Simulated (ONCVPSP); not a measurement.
## Transferability test, ONCV potential for Pu (Z = 94)

| Item | Value |
| --- | --- |
| Element | plutonium |
| Generator | ONCVPSP 4.0.1 |
| Type | optimised norm-conserving Vanderbilt (ONCV) |
| Functional | PBE |
| Relativity | scalar-relativistic |
| Frozen core | [Xe] 4f14 5d10 6s2 |
| Valence charge | 14 |
| Reference configuration | 5f5.5 6p6 6d0.5 7s2 |
| Partial waves | 7s: rc 3.25 bohr, ncon 3, nbas 7, qcut 1.9 1/bohr, 2 projectors, debl 3.8 Ha; 6p: rc 2.05 bohr, ncon 4, nbas 7, qcut 4.6 1/bohr, 2 projectors, debl 3.5 Ha; 6d: rc 4.00 bohr, ncon 3, nbas 8, qcut 4.1 1/bohr, 2 projectors, debl 3.4 Ha; 5f: rc 1.65 bohr, ncon 4, nbas 9, qcut 11.3 1/bohr, 2 projectors, debl 3.9 Ha |
| Local potential | polynomial inside 1.65 bohr (lpopt 5, dvloc0 0 Ha) |
| Core correction | none |

Energies are relative to the spin-unpolarised reference configuration 5f5.5 6p6 6d0.5 7s2; without spin polarisation the order of configurations can differ from experiment.

| valence configuration | charge | ΔE all-electron (eV) | error AE − PS (meV) |
| --- | --- | --- | --- |
| 5f6 6p6 6d0 7s2 | 0 | -0.624 | -37 |
| 5f6 6p6 6d0 7s1 | +1 | 5.705 | -70 |
| 5f6 6p6 6d0 7s0 | +2 | 17.425 | -128 |
| 5f5 6p6 6d1 7s1 | +1 | 8.129 | +18 |

Levels in the configuration 5f6 6p6 6d0 7s1:

```
level  all-electron (eV)  pseudo (eV)
   5f             -8.111       -8.003
   6p            -28.594      -28.528
   7s             -8.927       -8.964
```

Note: ghosts flagged at negative energy: s at -38.0 eV; GHOST(+) flagged for s at 94.6 eV, p at 166.1 eV, d at 209.7 eV. A true bound ghost makes a file unfit for plane-wave use.

Time and hardware: the ONCVPSP run behind this took 8.1 s of wall time on one thread (processor not recorded).
